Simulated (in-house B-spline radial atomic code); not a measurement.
Removal energies of one electron outside the [Xe] 4f14 core along the 69-electron series, with the parts due to correlation (partial-wave tail included) and to Breit and QED terms, both contained in the total; recoil is left out. Computed with a B-spline radial code for spherical atoms: frozen-core Dirac-Hartree-Fock with a screened correlation potential.

| ion | Z | removal energy of 5d3/2 (eV) | correlation part of 5d3/2 (eV) | Breit and QED part of 5d3/2 (eV) | removal energy of 5d5/2 (eV) | correlation part of 5d5/2 (eV) | Breit and QED part of 5d5/2 (eV) |
| --- | --- | --- | --- | --- | --- | --- | --- |
| Ra19+ | 88 | 436.5 | 2.2478 | -0.21451 | 428.7 | 2.1138 | -0.10274 |
| Ac20+ | 89 | 472.36 | 2.2764 | -0.24054 | 463.81 | 2.1391 | -0.11925 |
| Th21+ | 90 | 509.42 | 2.3042 | -0.26824 | 500.07 | 2.1634 | -0.13701 |
| Pa22+ | 91 | 547.69 | 2.3313 | -0.29762 | 537.49 | 2.1868 | -0.156 |
| U23+ | 92 | 587.15 | 2.3578 | -0.3288 | 576.06 | 2.2094 | -0.17632 |
| Np24+ | 93 | ? | ? | ? | ? | ? | ? |
| Pu25+ | 94 | 669.67 | 2.409 | -0.39645 | 656.63 | 2.2522 | -0.2209 |
| Am26+ | 95 | 712.72 | 2.4337 | -0.43306 | 698.62 | 2.2726 | -0.24524 |
| Cm27+ | 96 | ? | ? | ? | ? | ? | ? |
| Bk28+ | 97 | 802.4 | 2.4819 | -0.51198 | 786.03 | 2.3112 | -0.29816 |
| Cf29+ | 98 | ? | ? | ? | ? | ? | ? |
| Es30+ | 99 | 896.85 | 2.5284 | -0.59892 | 877.97 | 2.3474 | -0.35701 |
| Fm31+ | 100 | 945.87 | 2.5512 | -0.64549 | 925.64 | 2.3647 | -0.38872 |
| Md32+ | 101 | 996.08 | 2.5737 | -0.69418 | 974.43 | 2.3814 | -0.42199 |
| No33+ | 102 | 1047.48 | 2.5959 | -0.74501 | 1024.35 | 2.3976 | -0.45687 |

(1) Fill in the row of Np24+.

(2) Fill in the row of Cm27+.

(3) Fill in the row of Cf29+.

Answers

(1) removal energy of 5d3/2 (eV): 627.81; correlation part of 5d3/2 (eV): 2.3836; Breit and QED part of 5d3/2 (eV): -0.36167; removal energy of 5d5/2 (eV): 615.77; correlation part of 5d5/2 (eV): 2.2312; Breit and QED part of 5d5/2 (eV): -0.19791.

(2) removal energy of 5d3/2 (eV): 756.96; correlation part of 5d3/2 (eV): 2.458; Breit and QED part of 5d3/2 (eV): -0.47154; removal energy of 5d5/2 (eV): 741.76; correlation part of 5d5/2 (eV): 2.2922; Breit and QED part of 5d5/2 (eV): -0.27098.

(3) removal energy of 5d3/2 (eV): 849.03; correlation part of 5d3/2 (eV): 2.5053; Breit and QED part of 5d3/2 (eV): -0.55445; removal energy of 5d5/2 (eV): 831.43; correlation part of 5d5/2 (eV): 2.3296; Breit and QED part of 5d5/2 (eV): -0.32684.

Run times: 15 timed runs behind this took 2.4 to 4.4 min of wall time each (median 2.9 min), on one thread (processor not recorded).
